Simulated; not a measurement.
Relaxations of different proposals for one formula. H5O2Si2 (charge -1). Multiplicity 1 throughout.

The numbers are results of PBE0/def2-TZVPD, restricted, not measurements.

|  | start | first stationary point | final structure | point group | ΔE (kcal/mol) |
|---|---|---|---|---|---|
| A | O[SiH2]O[SiH2-] | saddle of order 2 (Cs; mode on H; against the end: another conformation, H–O–Si–O torsions 180° against 19°) | same bonds | C1 | 0.0 |
| B | [O-][Si@H](O)[SiH3] | minimum | same bonds | C1 | 1.1 |
| C | [O-][SiH2][SiH2]O | minimum | same bonds | Cs | 3.8 |
| D | O[SiH-][SiH2]O | minimum | same bonds | C1 | 22.1 |
| E | O[Si-](O)[SiH3] | minimum | same bonds | Cs | 22.5 |
| F | O[SiH](O)[SiH2-] | minimum | same bonds | C1 | 10.5 |

A symmetric start tends to keep its symmetry and may stop on a saddle point; such points were followed down their imaginary modes. ΔE is the electronic energy of the final structure above the lowest one found. Bonds are judged by distance (1.2 times the sum of covalent radii, 1.32 for bridging hydrogen, 1.5 where pieces are held stiffly; atoms across a flat four-ring of two O, N, S or halogen bridges, and doubly bridged s-block atoms, are not joined). These are local relaxations, not a global search. Each isomer stands in the conformation that its start led to.
